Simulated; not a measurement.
Rn II, configuration [Xe] 4f14 5d10 6s1 6p6 (not the ground configuration).

All-electron calculation, Dirac Kohn-Sham, relativistic LDA (MacDonald-Vosko exchange, VWN5 correlation), spin-unpolarised, spherical densities, finite nucleus; Fermi nuclear charge, rms radius 5.6915 fm. Program: a radial shooting solver on a logarithmic mesh with Libxc functionals.

Energy parts (eV):
total: -640723.10
kinetic: 755605.19
electron-nucleus: -1630005.23
Hartree: 243424.59
exchange-correlation: -9747.66

Orbitals (lengths in bohr, moments of r in powers of bohr):
[
 {"orbital": "1s1/2", "occ.": "2", "eigenvalue (eV)": "-97626.93", "<r>": "0.01512", "<r^2>": "0.0003185", "small-component weight": "1.08e-01"},
 {"orbital": "2s1/2", "occ.": "2", "eigenvalue (eV)": "-17790.39", "<r>": "0.06281", "<r^2>": "0.004739", "small-component weight": "2.52e-02"},
 {"orbital": "2p1/2", "occ.": "2", "eigenvalue (eV)": "-17136.96", "<r>": "0.05125", "<r^2>": "0.003306", "small-component weight": "2.53e-02"},
 {"orbital": "2p3/2", "occ.": "4", "eigenvalue (eV)": "-14426.89", "<r>": "0.06063", "<r^2>": "0.004477", "small-component weight": "2.20e-02"},
 {"orbital": "3s1/2", "occ.": "2", "eigenvalue (eV)": "-4373.722", "<r>": "0.1632", "<r^2>": "0.03062", "small-component weight": "8.55e-03"},
 {"orbital": "3p1/2", "occ.": "2", "eigenvalue (eV)": "-4073.450", "<r>": "0.1538", "<r^2>": "0.02766", "small-component weight": "8.51e-03"},
 {"orbital": "3p3/2", "occ.": "4", "eigenvalue (eV)": "-3459.783", "<r>": "0.1708", "<r^2>": "0.03388", "small-component weight": "7.53e-03"},
 {"orbital": "3d3/2", "occ.": "4", "eigenvalue (eV)": "-2966.805", "<r>": "0.1477", "<r^2>": "0.02562", "small-component weight": "7.43e-03"},
 {"orbital": "3d5/2", "occ.": "6", "eigenvalue (eV)": "-2837.487", "<r>": "0.1529", "<r^2>": "0.02729", "small-component weight": "7.18e-03"},
 {"orbital": "4s1/2", "occ.": "2", "eigenvalue (eV)": "-1050.154", "<r>": "0.3578", "<r^2>": "0.1446", "small-component weight": "3.02e-03"},
 {"orbital": "4p1/2", "occ.": "2", "eigenvalue (eV)": "-917.0806", "<r>": "0.3573", "<r^2>": "0.1454", "small-component weight": "2.92e-03"},
 {"orbital": "4p3/2", "occ.": "4", "eigenvalue (eV)": "-762.4719", "<r>": "0.3926", "<r^2>": "0.1751", "small-component weight": "2.54e-03"},
 {"orbital": "4d3/2", "occ.": "4", "eigenvalue (eV)": "-545.3991", "<r>": "0.3930", "<r^2>": "0.1782", "small-component weight": "2.34e-03"},
 {"orbital": "4d5/2", "occ.": "6", "eigenvalue (eV)": "-516.4218", "<r>": "0.4040", "<r^2>": "0.1881", "small-component weight": "2.24e-03"},
 {"orbital": "4f5/2", "occ.": "6", "eigenvalue (eV)": "-231.6804", "<r>": "0.4044", "<r^2>": "0.1937", "small-component weight": "1.90e-03"},
 {"orbital": "4f7/2", "occ.": "8", "eigenvalue (eV)": "-224.6447", "<r>": "0.4102", "<r^2>": "0.1992", "small-component weight": "1.86e-03"},
 {"orbital": "5s1/2", "occ.": "2", "eigenvalue (eV)": "-210.8737", "<r>": "0.7710", "<r^2>": "0.6654", "small-component weight": "8.85e-04"},
 {"orbital": "5p1/2", "occ.": "2", "eigenvalue (eV)": "-162.3315", "<r>": "0.8122", "<r^2>": "0.7421", "small-component weight": "7.97e-04"},
 {"orbital": "5p3/2", "occ.": "4", "eigenvalue (eV)": "-129.6991", "<r>": "0.8962", "<r^2>": "0.9036", "small-component weight": "6.72e-04"},
 {"orbital": "5d3/2", "occ.": "4", "eigenvalue (eV)": "-59.7454", "<r>": "1.055", "<r^2>": "1.273", "small-component weight": "4.86e-04"},
 {"orbital": "5d5/2", "occ.": "6", "eigenvalue (eV)": "-55.2901", "<r>": "1.089", "<r^2>": "1.358", "small-component weight": "4.58e-04"},
 {"orbital": "6s1/2", "occ.": "1", "eigenvalue (eV)": "-31.7284", "<r>": "1.828", "<r^2>": "3.747", "small-component weight": "1.78e-04"},
 {"orbital": "6p1/2", "occ.": "2", "eigenvalue (eV)": "-19.8335", "<r>": "2.124", "<r^2>": "5.100", "small-component weight": "1.30e-04"},
 {"orbital": "6p3/2", "occ.": "4", "eigenvalue (eV)": "-15.6982", "<r>": "2.403", "<r^2>": "6.530", "small-component weight": "1.01e-04"}
]

The highest occupied level is 6p3/2 at -15.698 eV. The electron density at the nucleus is 3.697e+06 e/bohr^3.

Timing: the calculation behind this took 0.14 s of wall time on one thread (processor not recorded).
